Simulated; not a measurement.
Reactions of CH₉BGeSi (`B[CH]([SiH3])[GeH3]`).

Program: an electronic-structure code. Geometries: PBE0-D4/def2-TZVP. ΔE: electronic, gas phase. CCSD(T)/CBS adds triple-zeta CCSD(T) − MP2 to the extrapolated MP2 energy (def2 sets, frozen cores). This one scheme is used for every species. For Ge outer-core shells are correlated without core-valence functions, which leaves a few kJ/mol of doubt a bond. Scalar relativity is left out up to krypton. Each species was taken in one conformer, which may not be the lowest.

```json
{"reaction": "`B[CH]([SiH3])[GeH3]` + `CO[SiH3]` → `CO[SiH2][GeH3]` + `BC[SiH3]`", "CCSD(T)/CBS(def2) (kJ/mol)": "-6"}
{"reaction": "`B[CH]([SiH3])[GeH3]` + `CNC` → `C[N](C)[GeH3]` + `BC[SiH3]`", "CCSD(T)/CBS(def2) (kJ/mol)": "7"}
{"reaction": "`B[CH]([SiH3])[GeH3]` + `C[SiH2]N` → `C[SiH2]N[SiH3]` + `B[CH2][GeH3]`", "CCSD(T)/CBS(def2) (kJ/mol)": "-44"}
{"reaction": "`B[CH]([SiH3])[GeH3]` + `C#CC` → `CC#C[SiH3]` + `B[CH2][GeH3]`", "CCSD(T)/CBS(def2) (kJ/mol)": "?"}
{"reaction": "`B[CH]([SiH3])[GeH3]` + `[SiH3]S` → `BC([SiH3])S[SiH3]` + GeH₄", "CCSD(T)/CBS(def2) (kJ/mol)": "64"}
```

Fill in the missing values. (An estimate is asked.)

The program gave: `B[CH]([SiH3])[GeH3]` + `C#CC` → `CC#C[SiH3]` + `B[CH2][GeH3]`: -26.2 kJ/mol.

Largest T1 diagnostic: 0.013, for `BC([SiH3])S[SiH3]`.

Wall-clock times of runs on species here (5 to 14 atoms): PBE0-D4/def2-TZVP relaxation (14 runs), 2.5 to 96 s each; PBE0-D4/def2-TZVP vibrational analysis (12 runs), 17 s to 3.4 min each. They ran on 2 to 4 threads of various Arm Neoverse and Intel Xeon processors (where recorded). Some hosts were shared with other jobs. The program was a development build.
